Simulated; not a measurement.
[(Me)3Zr]2NH (C6H19NZr2). The state is a triplet with charge 0. Geometry PBE-D4/def2-SVP, that of the neutral singlet; atoms count from 1.

Cartesian coordinates in Å:
```
Zr 0.554 1.710 0.303
C 0.564 0.736 2.306
C -1.345 2.869 0.106
C 2.258 3.124 0.039
N 0.564 0.213 -1.087
Zr -0.282 -1.622 -0.773
C -0.706 -2.660 -2.701
C -2.154 -1.299 0.391
C 1.095 -2.887 0.446
H -0.366 1.020 2.852
H 0.608 -0.376 2.284
H 1.431 1.089 2.912
H -1.562 3.395 1.067
H -1.247 3.652 -0.682
H -2.237 2.254 -0.147
H 2.989 3.026 0.873
H 2.818 2.988 -0.913
H 1.875 4.171 0.051
H 1.032 0.383 -1.994
H -0.571 -3.760 -2.580
H -1.757 -2.486 -3.029
H -0.040 -2.337 -3.533
H -2.147 -1.942 1.300
H -3.037 -1.593 -0.224
H -2.321 -0.252 0.728
H 1.305 -3.840 -0.095
H 2.073 -2.419 0.691
H 0.604 -3.159 1.409
```

In the def2 sets Zr takes a core potential; there is no spin–orbit coupling. At PBE0-D4/def2-TZVP a singlet of charge 0 lies 4.30 eV below the triplet at the same geometry.

(1) Estimate the Mulliken populations from the PBE0/def2-TZVP orbitals of the program.

(2) Where does the spin sit?

(3) And the Mayer bond orders between bonded heavy atoms (over 0.3)?

## Answers

(1) 
```
atom  charge (e)  spin (α − β)  d electrons
 Zr1        1.14          1.11         2.26
  C2       -0.70          0.30            –
  C3       -0.65          0.47            –
  C4       -0.79          0.00            –
  N5       -0.98          0.00            –
 Zr6        1.42          0.04         1.88
  C7       -0.80          0.01            –
  C8       -0.81          0.00            –
  C9       -0.83          0.00            –
 H10        0.16          0.02            –
 H11        0.17          0.01            –
 H12        0.16         -0.01            –
 H13        0.17          0.00            –
 H14        0.17          0.02            –
 H15        0.18          0.00            –
 H16        0.14          0.00            –
 H17        0.14          0.01            –
 H18        0.14          0.01            –
 H19        0.23          0.02            –
 H20        0.15          0.00            –
 H21        0.15          0.00            –
 H22        0.15          0.00            –
 H23        0.15          0.00            –
 H24        0.15          0.00            –
 H25        0.13          0.00            –
 H26        0.15          0.00            –
 H27        0.15          0.00            –
 H28        0.14          0.00            –
```
Mulliken values and Mayer orders depend strongly on the basis.

(2) Summed by element: Zr 1.15, C 0.77, N 0.00, H 0.08, of 2 unpaired in all. Largest on single atoms: Zr1 1.11, C3 0.47, C2 0.30.

(3) Zr1–C2 0.65 (2.23 Å); Zr1–C3 0.56 (2.23 Å); Zr1–C4 0.83 (2.23 Å); Zr1–N5 0.91 (2.04 Å); N5–Zr6 0.98 (2.04 Å); Zr6–C7 0.88 (2.23 Å); Zr6–C8 0.85 (2.23 Å); Zr6–C9 0.86 (2.23 Å).
